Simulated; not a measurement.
Relaxation path of C3H9Si (intended: SMILES [CH2][SiH](C)C) (positions of C1 and Si2 exchanged). Calculation: PBE0/def2-TZVP, unrestricted.

```xyz
13

C     -0.0901     0.2338    -0.4910
Si    -0.1756     1.8865     0.3263
C     -1.4115    -0.9331     0.2517
C      1.6062    -0.5881    -0.1820
H     -0.4689     2.7800    -0.1957
H      0.0362     2.0323     1.3715
H     -0.3178     0.3711    -1.9388
H     -1.3474    -1.9248    -0.1858
H     -2.4120    -0.5535     0.0715
H     -1.2847    -1.0343     1.3259
H      2.3916    -0.0975    -0.7514
H      1.5917    -1.6349    -0.4691
H      1.8822    -0.5374     0.8670
```
Charge 0, spin multiplicity 2.

Energy above the end point at the optimiser's evaluations (trial steps that it rejected included):

```
evaluation | kcal/mol
        1 | ############################## 221.05
        2 | ########### 81.83
        3 | #### 26.86
        4 | # 6.18
        5 |  1.68
        6 |  0.59
        7 |  0.72
        8 |  0.28
        9 |  0.12
       10 |  0.04
       11 |  0.04
       12 |  0.01
       13 |  0.00
       14 |  0.00
       15 |  0.00
       16 |  0.00
```

Distances along the way (Å):

| evaluation | C1–H5 | C1–H6 | Si2–C3 | Si2–C4 |
|---|---|---|---|---|
| 1 | 2.59 | 2.59 | 3.08 | 3.09 |
| 4 | 2.97 | 2.90 | 2.85 | 2.74 |
| 7 | 2.87 | 2.80 | 2.77 | 2.89 |
| 10 | 2.82 | 2.80 | 2.82 | 2.84 |
| 13 | 2.81 | 2.80 | 2.82 | 2.84 |
| 16 | 2.81 | 2.80 | 2.82 | 2.83 |

Outcome: it rearranges, SMILES CC(C)[SiH2]; minimum (C1). Another start of this set ends 11.3 kcal/mol lower at this level (the intended structure, SMILES [CH2][SiH](C)C; Cs). <S²> = 0.75.
